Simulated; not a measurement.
The numbers below are computed, except where a source is named.
Minus the highest occupied eigenvalue as an estimate of the ionisation energy, Rb20+ to Rb36+. The LB94 potential has the -1/r tail that LDA and GGA lack but no energy functional. Code: a radial shooting solver on a logarithmic mesh with Libxc functionals. Model: scalar-relativistic Kohn-Sham, LB94 model potential, spin-polarised, spherical densities, finite nucleus; open shells are filled with parallel spins first (spin-orbit coupling, left out, can overturn this in heavy ions); Fermi nuclear charge, rms radius 4.2036 fm.

| species | configuration | HOMO | -e(HOMO) (eV) | <r> (bohr) | IE, NIST (eV) | kind |
|---|---|---|---|---|---|---|
| Rb20+ | [Ne] 3s2 3p5 | 3p down | 908.08 | 0.443 | 905 | semi-emp. |
| Rb21+ | [Ne] 3s2 3p4 | 3p down | 958.88 | 0.437 | 959 | semi-emp. |
| Rb22+ | [Ne] 3s2 3p3 | 3p up | 1018.4 | 0.433 | 1024 | semi-emp. |
| Rb23+ | [Ne] 3s2 3p2 | 3p up | 1071.2 | 0.428 | 1080 | semi-emp. |
| Rb24+ | [Ne] 3s2 3p1 | 3p up | 1124.7 | 0.422 | 1125 | semi-emp. |
| Rb25+ | [Ne] 3s2 | 3s | 1245.5 | 0.430 | 1243 | semi-emp. |
| Rb26+ | [Ne] 3s1 | 3s up | 1301.5 | 0.426 | 1294.6 | semi-emp. |
| Rb27+ | [Ne] | 2p | 3129.1 | 0.152 | 3133 | semi-emp. |
| Rb28+ | [He] 2s2 2p5 | 2p down | 3276.6 | 0.150 | 3281 | semi-emp. |
| Rb29+ | [He] 2s2 2p4 | 2p down | 3424.4 | 0.148 | 3443 | semi-emp. |
| Rb30+ | [He] 2s2 2p3 | 2p up | 3612.0 | 0.146 | 3600 | semi-emp. |
| Rb31+ | [He] 2s2 2p2 | 2p up | 3768.4 | 0.144 | 3815 | semi-emp. |
| Rb32+ | [He] 2s2 2p1 | 2p up | 3925.0 | 0.142 | 3988 | semi-emp. |
| Rb33+ | [He] 2s2 | 2s | 4205.8 | 0.165 | 4214 | semi-emp. |
| Rb34+ | [He] 2s1 | 2s up | 4353.7 | 0.164 | 4356.9 | theory |
| Rb35+ | [He] | 1s | 18252.9 | 0.0400 | 18305.9 | theory |
| Rb36+ | 1s1 | 1s up | 18891.5 | 0.0396 | 18965.5 | theory |

Reference values: NIST Atomic Spectra Database (exp. = measured, semi-emp. = semi-empirical, theory = theoretical value adopted there). Open shells are spherical and high-spin; term and fine-structure splittings are not resolved.

Timing: 17 timed runs behind this needed 0.01 to 0.08 s of wall time each (median 0.05 s), on one thread (processor not recorded).
